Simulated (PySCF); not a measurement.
Several orderings of computed values.

Each SMILES stands for a single optimised conformer of the isolated species, non-relativistic unless stated. Electronic properties by PySCF.

Dipoles, sizes and rotational constants follow the conformer. The torsions of the flexible species, by atom-mapped SMILES:
- `[N:1]#[C:2][C@@H:3]([O:4][CH:5]=[O:6])[S@@:7](=[O:8])[O-:9]`: C2–C3–O4–C5 171°, C3–O4–C5–O6 61°, C2–C3–S7–O8 102°
- `[CH2:1]=[C:2]([CH3:3])[O:4][C@@H:5]1[SiH2:6][C@H:7]1[O:8][CH3:9]`: C1–C2–O4–C5 1°, C2–O4–C5–Si6 149°, Si6–C7–O8–C9 -84°
- `[CH2:1]=[N:2][CH2:3][C@@H:4]([CH3:5])[CH2:6][CH2:7][CH3:8]`: C1–N2–C3–C4 -122°, N2–C3–C4–C5 175°, C3–C4–C6–C7 170°, C4–C6–C7–C8 -173°
- `[CH2:1]=[CH:2][c:3]1[cH:4][cH:5][s:6][c:7]1[S:8](=[O:9])(=[O:10])[Cl:11]`: C1–C2–C3–C4 9°, S6–C7–S8–O9 149°
- `[CH3:1][C:2](=[O:3])[O:4][SiH2:5][CH2:6][CH:7]1[CH2:8][CH2:9]1`: C1–C2–O4–Si5 -179°, C2–O4–Si5–C6 -179°, O4–Si5–C6–C7 -178°, Si5–C6–C7–C8 83°
- `[CH:1]#[C:2][P@:3](=[O:4])([OH:5])[C:6]([CH3:7])([CH3:8])[CH3:9]`: C2–P3–C6–C7 56°, H–O5–P3–C2 112°

The conformers of `CP1(=O)CCC(=O)CC1`, `O[SiH2]OC/C=C\C1CC1`, `COC1=CCP(CO)C1` and `COC1=C(C)C[P@H](=O)C1` aren't listed.

(1) Rank by smallest rotational constant, lowest first (GFN2-xTB).
A. `C(O)#N` (CHNO)
B. `C=NC[C@@H](C)CCC` (C7H15N)
C. `N#C[C@@H](OC=O)[S@@](=O)[O-]` ([C3H2NO4S]-)
D. `C=Cc1ccsc1S(=O)(=O)Cl` (C6H5ClO2S2)
E. `C=C(C)O[C@@H]1[SiH2][C@H]1OC` (C6H12O2Si)

(2) By how much do the two ends of that ranking differ?

(3) Rank by HOMO energy, lowest first (PBE0/pcSseg-1 at GFN2-xTB geometries).
A. `O[SiH2]OC/C=C\C1CC1` (C6H12O2Si)
B. `COC1=C(C)C[P@H](=O)C1` (C6H11O2P)
C. `C=NC[C@@H](C)CCC` (C7H15N)
D. `CP1(=O)CCC(=O)CC1` (C6H11O2P)
E. `N#CO` (CHNO)
F. `CC(=O)O[SiH2]CC1CC1` (C6H12O2Si)
G. `COC1=CCP(CO)C1` (C6H11O2P)
H. `C#C[P@](=O)(O)C(C)(C)C` (C6H11O2P)

(4) Rank by HOMO–LUMO gap, lowest first (PBE0/pcSseg-1 at GFN2-xTB geometries).
A. `COC1=CCP(CO)C1` (C6H11O2P)
B. `N#CO` (CHNO)
C. `C(C)(C)(C)[P@](C#C)(O)=O` (C6H11O2P)
D. `O=S(c1sccc1C=C)(=O)Cl` (C6H5ClO2S2)
E. `CP1(=O)CCC(=O)CC1` (C6H11O2P)
F. `[SiH2](CC1CC1)OC(C)=O` (C6H12O2Si)
G. `CCC[C@H](C)CN=C` (C7H15N)

(5) Rank by dipole moment, highest first (PBE0/pcSseg-1 at GFN2-xTB geometries).
A. `C#C[P@](=O)(O)C(C)(C)C` (C6H11O2P)
B. `CC(=O)O[SiH2]CC1CC1` (C6H12O2Si)
C. `c1(c(ccs1)C=C)S(Cl)(=O)=O` (C6H5ClO2S2)
D. `N#CO` (CHNO)
E. `O(C(=C)C)[C@H]1[C@H](OC)[SiH2]1` (C6H12O2Si)
F. `C=NC[C@@H](C)CCC` (C7H15N)

Results:

(1) D (0.512 GHz), E (0.657 GHz), B (0.825 GHz), C (0.976 GHz), A (10.750 GHz).

(2) By 10.238 GHz, between `N#CO` (cyanic acid) and `C=Cc1ccsc1S(=O)(=O)Cl`.

(3) E (-9.01 eV), H (-8.06 eV), F (-7.80 eV), D (-7.30 eV), C (-7.11 eV), A (-6.80 eV), G (-6.45 eV), B (-6.32 eV).

(4) D (4.97 eV), E (6.60 eV), G (6.98 eV), A (7.15 eV), C (7.78 eV), F (8.05 eV), B (8.87 eV).

(5) C (5.34 D), D (4.10 D), A (2.66 D), B (2.39 D), E (1.66 D), F (1.37 D).

Run times: 11 timed runs behind this (PBE0/pcSseg-1 NMR shielding; inputs of 4 to 23 atoms) took 2.5 s to 2.5 min of wall time each (median 71 s), on one thread of various Arm Neoverse and Intel Xeon processors (where recorded). Some hosts were shared with other jobs, which can slow a run.
